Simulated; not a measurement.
Reaction (redistribution): `[SiH3][O][AlH][SiH3]` + `OC(=S)OC[SiH3]` → `[SiH3]C[O][AlH][SiH3]` + `OC(=S)O[SiH3]`

Program: an electronic-structure code. Geometries: PBE0-D4/def2-TZVP. ΔE: electronic, gas phase. CCSD(T)/CBS adds triple-zeta CCSD(T) − MP2 to the extrapolated MP2 energy (def2 sets, frozen cores). Functionals use def2-TZVPP. One conformer a species, not always the lowest.

CCSD(T)/CBS gives +6.0 kcal/mol.

Q: Another level gave +5.0 kcal/mol. Which?
A. B2PLYP/def2-TZVPP
B. HF/def2-TZVPP
C. ωB97M-V/def2-TZVPP
D. PBE-D4/def2-TZVPP

A: C. ωB97M-V 5.0, B2PLYP 6.8, PBE-D4 3.3, HF/def2-TZVPP 9.7 kcal/mol.

Largest T1 diagnostic among the species: 0.016.

The D4 term adds −1.9 kcal/mol with B3LYP and −1.0 kcal/mol with PBE0; it sums over pairs of atoms, weighted by their polarisabilities, and B3LYP, whose exchange is more repulsive, gets the larger term. In def2-TZVPP, CCSD(T) changes the Hartree–Fock value by −3.7 kcal/mol (the triples alone add −0.7 kcal/mol) and MP2 changes it by −3.7 kcal/mol.

B3LYP here is the variant with VWN-RPA as its local correlation; programs differ in this.

CCSD(T)/CBS has its own doubt, a few kJ/mol and more with outer-core shells, so smaller differences from it don't rank the levels.

Wall-clock times of runs on species here: CCSD(T)/def2-TZVPP single point (4 runs), 5.5 s to 18 min each. They ran on 2 to 4 threads of various AMD EPYC and Arm Neoverse processors, plus one NVIDIA H100 GPU for one of the runs. Shared hosts and GPUs; development build.
